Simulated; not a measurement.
## Nudged elastic band run: BClF2H2O

The input (input.yaml):

```yaml
crystal:
  periodic: [false, false, false]
  atoms:
    - { symbol: B, position_ang: [0.083776, 0.000969, 0.070023] }
    - { symbol: F, position_ang: [-0.013793, 0.587978, 1.265143] }
    - { symbol: Cl, position_ang: [1.566592, 0.37226, -0.883024] }
    - { symbol: F, position_ang: [-1.051583, -0.121359, -0.621444] }
    - { symbol: O, position_ang: [0.283388, -1.678665, 0.586964] }
    - { symbol: H, position_ang: [-0.427061, -2.228414, 0.275842] }
    - { symbol: H, position_ang: [0.340581, -1.75587, 1.532697] }
basis:
  gaussian: { orbitals: def2-SVP }
hamiltonian:
  xc: hf
neb:
  order_check: false
  images: 8
  f_tol: 0.05
  max_iterations: 60
  climbing: false
  final_atoms:
    - { symbol: B, position_ang: [-0.01423407, -0.45089199, -0.80641712] }
    - { symbol: F, position_ang: [0.82946269, -0.82020306, 2.97749734] }
    - { symbol: Cl, position_ang: [1.18185065, 0.81879494, -0.96648642] }
    - { symbol: F, position_ang: [-0.71523728, -0.8204554, -1.84846848] }
    - { symbol: O, position_ang: [-0.21091433, -1.04237703, 0.38080687] }
    - { symbol: H, position_ang: [-0.87493533, -1.71951642, 0.38386297] }
    - { symbol: H, position_ang: [0.58590767, -0.78845204, 2.10540584] }
  initial_path:
    images:
      - { positions_ang: [[0.083776, 0.000969, 0.070023], [-0.013793, 0.587978, 1.265143], [1.566592, 0.37226, -0.883024], [-1.051583, -0.121359, -0.621444], [0.283388, -1.678665, 0.586964], [-0.427061, -2.228414, 0.275842], [0.340581, -1.75587, 1.532697]] }
      - { positions_ang: [[0.06227212, 0.00013538, 0.05419905], [-0.01230332, 0.45757549, 1.35484458], [1.57274313, 0.29459998, -0.895004], [-1.07528607, -0.09973497, -0.62936598], [0.30393583, -1.65617637, 0.57660967], [-0.3870839, -2.23223447, 0.23888764], [0.31762221, -1.58726604, 1.52603005]] }
      - { positions_ang: [[0.04076824, -0.00069825, 0.03837509], [-0.01081364, 0.32717299, 1.44454616], [1.57889425, 0.21693995, -0.90698401], [-1.09898913, -0.07811094, -0.63728797], [0.32448366, -1.63368774, 0.56625534], [-0.3471068, -2.23605494, 0.20193328], [0.29466342, -1.41866207, 1.5193631]] }
      - { positions_ang: [[0.01926436, -0.00153187, 0.02255114], [-0.00932396, 0.19677048, 1.53424774], [1.58504538, 0.13927993, -0.91896401], [-1.1226922, -0.05648691, -0.64520995], [0.34503149, -1.61119911, 0.555901], [-0.30712971, -2.23987541, 0.16497892], [0.27170464, -1.25005811, 1.51269615]] }
      - { positions_ang: [[-0.00223952, -0.00236549, 0.00672719], [-0.00783428, 0.06636797, 1.62394932], [1.59119651, 0.06161991, -0.93094402], [-1.14639526, -0.03486288, -0.65313194], [0.36557932, -1.58871047, 0.54554667], [-0.26715261, -2.24369589, 0.12802456], [0.24874585, -1.08145414, 1.50602921]] }
      - { positions_ang: [[-0.01312953, -0.05257227, -0.09065505], [0.08586079, -0.09009659, 1.81421092], [1.54844747, 0.1112349, -0.94021762], [-1.10902351, -0.11254026, -0.78946799], [0.31065684, -1.51801181, 0.52264032], [-0.31691642, -2.18715171, 0.14002689], [0.27600437, -0.97396326, 1.56966352]] }
      - { positions_ang: [[-0.01340567, -0.1521522, -0.26959557], [0.27176127, -0.27262321, 2.10503252], [1.45679827, 0.28812491, -0.94678482], [-1.01057696, -0.28951905, -1.05421811], [0.18026405, -1.39910312, 0.48718196], [-0.45642115, -2.07024289, 0.20098591], [0.35348019, -0.92758545, 1.7035991]] }
      - { positions_ang: [[-0.0136818, -0.25173213, -0.44853608], [0.45766174, -0.45514982, 2.39585413], [1.36514906, 0.46501492, -0.95335202], [-0.9121304, -0.46649783, -1.31896823], [0.04987125, -1.28019442, 0.4517236], [-0.59592588, -1.95333407, 0.26194493], [0.43095602, -0.88120765, 1.83753468]] }
      - { positions_ang: [[-0.01395794, -0.35131206, -0.6274766], [0.64356221, -0.63767644, 2.68667573], [1.27349986, 0.64190493, -0.95991922], [-0.81368384, -0.64347662, -1.58371835], [-0.08052154, -1.16128573, 0.41626523], [-0.7354306, -1.83642524, 0.32290395], [0.50843185, -0.83482984, 1.97147026]] }
      - { positions_ang: [[-0.01423407, -0.45089199, -0.80641712], [0.82946269, -0.82020306, 2.97749734], [1.18185065, 0.81879494, -0.96648642], [-0.71523728, -0.8204554, -1.84846848], [-0.21091433, -1.04237703, 0.38080687], [-0.87493533, -1.71951642, 0.38386297], [0.58590767, -0.78845204, 2.10540584]] }
```

Launched with:

```bash
$ dft run input.yaml --threads 1 --pin off --max-ram 2048MiB --backend cpu --events-out ev --progress --plain --runs-dir out
```

Output, in part (warnings, iteration lines, the closing report on the highest movable image, with atoms numbered from 0):

```
NEB end point (image 0): max|allowed force component| = 8.025e-3 eV/Å (the criterion of neb.relax_end_points is 1.000e-2)
NEB end point (image 9): max|allowed force component| = 9.318e-3 eV/Å (the criterion of neb.relax_end_points is 1.000e-2)
NEB iter   1: max|band force component| = 2.577e1 eV/Å  barrier→ = 4.2288 eV  barrier← = 3.9890 eV  Δτ_max = 0.1997 Å  (356 SCF iters)
NEB iter   2: max|band force component| = 4.200e0 eV/Å  barrier→ = 2.0803 eV  barrier← = 1.8406 eV  Δτ_max = 0.2000 Å  (304 SCF iters)
NEB iter   3: max|band force component| = 2.987e0 eV/Å  barrier→ = 2.3687 eV  barrier← = 2.1289 eV  Δτ_max = 0.1985 Å  (293 SCF iters)
NEB iter   4: max|band force component| = 3.294e0 eV/Å  barrier→ = 2.3400 eV  barrier← = 2.1003 eV  Δτ_max = 0.1003 Å  (278 SCF iters)
NEB iter   5: max|band force component| = 2.918e0 eV/Å  barrier→ = 2.1814 eV  barrier← = 1.9416 eV  Δτ_max = 0.1019 Å  (286 SCF iters)
NEB iter   6: max|band force component| = 1.631e0 eV/Å  barrier→ = 1.9476 eV  barrier← = 1.7078 eV  Δτ_max = 0.1005 Å  (283 SCF iters)
NEB iter   7: max|band force component| = 4.387e0 eV/Å  barrier→ = 1.6899 eV  barrier← = 1.4501 eV  Δτ_max = 0.0499 Å  (283 SCF iters)
NEB iter   8: max|band force component| = 1.171e0 eV/Å  barrier→ = 1.5273 eV  barrier← = 1.2876 eV  Δτ_max = 0.0997 Å  (287 SCF iters)
NEB iter   9: max|band force component| = 1.947e0 eV/Å  barrier→ = 1.2821 eV  barrier← = 1.0424 eV  Δτ_max = 0.0496 Å  (279 SCF iters)
NEB iter  10: max|band force component| = 1.272e0 eV/Å  barrier→ = 1.4057 eV  barrier← = 1.1659 eV  Δτ_max = 0.0501 Å  (275 SCF iters)
NEB iter  11: max|band force component| = 6.853e-1 eV/Å  barrier→ = 1.5024 eV  barrier← = 1.2626 eV  Δτ_max = 0.0499 Å  (288 SCF iters)
NEB iter  12: max|band force component| = 2.757e-1 eV/Å  barrier→ = 1.5371 eV  barrier← = 1.2973 eV  Δτ_max = 0.0749 Å  (267 SCF iters)
NEB iter  13: max|band force component| = 2.826e-1 eV/Å  barrier→ = 1.5790 eV  barrier← = 1.3392 eV  Δτ_max = 0.0214 Å  (276 SCF iters)
NEB iter  14: max|band force component| = 1.478e-1 eV/Å  barrier→ = 1.5788 eV  barrier← = 1.3390 eV  Δτ_max = 0.0178 Å  (268 SCF iters)
NEB iter  15: max|band force component| = 5.254e-2 eV/Å  barrier→ = 1.5787 eV  barrier← = 1.3390 eV  Δτ_max = 0.0104 Å  (269 SCF iters)
NEB iter  16: max|band force component| = 4.826e-2 eV/Å  barrier→ = 1.5789 eV  barrier← = 1.3392 eV  Δτ_max = 0.0000 Å  (694 SCF iters)
Total energy: -20648.74233015 eV, -758.8272844126 hartree
Atom 0 at     0.131343    -0.312356    -0.051807 Å, force    -0.009560     0.061695     0.078298 eV/Å
Atom 1 at     0.089053     0.139973     1.497895 Å, force     0.002904     0.028286    -0.089386 eV/Å
Atom 2 at     1.554363     0.397398    -0.855907 Å, force     0.006110    -0.000031    -0.006748 eV/Å
Atom 3 at    -1.063948    -0.095196    -0.578997 Å, force     0.000426    -0.001202     0.004851 eV/Å
Atom 4 at     0.295204    -1.685728     0.482463 Å, force    -0.009899     0.008085     0.061021 eV/Å
Atom 5 at    -0.405817    -2.284306     0.255694 Å, force     0.013356     0.002395     0.004899 eV/Å
Atom 6 at     0.181702    -0.982885     1.476859 Å, force    -0.003337    -0.099228    -0.052934 eV/Å
Dipole moment:    -0.259151    -0.676270     0.269113 e Å
```

The forces met the threshold. Neighbouring images differ by up to 1.3 eV, so the band resolves the path poorly. No image climbed, so the highest image needn't sit at the top of the path. The orbitals stay closed-shell, which can raise the energy where a bond breaks towards radicals; this wasn't checked here.

Final band (atoms are numbered from 1 in the order of the input):

| image | path coordinate (Å) | energy (kcal/mol) | B1–F2 (Å) | O5–H7 (Å) | F2–H7 (Å) |
| --- | --- | --- | --- | --- | --- |
| 0 | 0.00 | 0.0 | 1.34 | 0.95 | 2.39 |
| 1 | 0.52 | 7.5 | 1.38 | 0.97 | 1.73 |
| 2 | 1.04 | 36.4 | 1.61 | 1.22 | 1.13 |
| 3 | 1.56 | 16.9 | 2.11 | 1.70 | 0.92 |
| 4 | 2.08 | 8.2 | 2.60 | 2.07 | 0.91 |
| 5 | 2.60 | 6.8 | 3.00 | 2.16 | 0.90 |
| 6 | 3.11 | 6.4 | 3.31 | 2.01 | 0.90 |
| 7 | 3.63 | 6.0 | 3.58 | 1.93 | 0.91 |
| 8 | 4.15 | 5.7 | 3.79 | 1.91 | 0.91 |
| 9 | 4.67 | 5.5 | 3.89 | 1.92 | 0.91 |

The run took 2.4 min on 1 thread of Arm Neoverse V2 (shared host), peak memory 0.15 GiB.
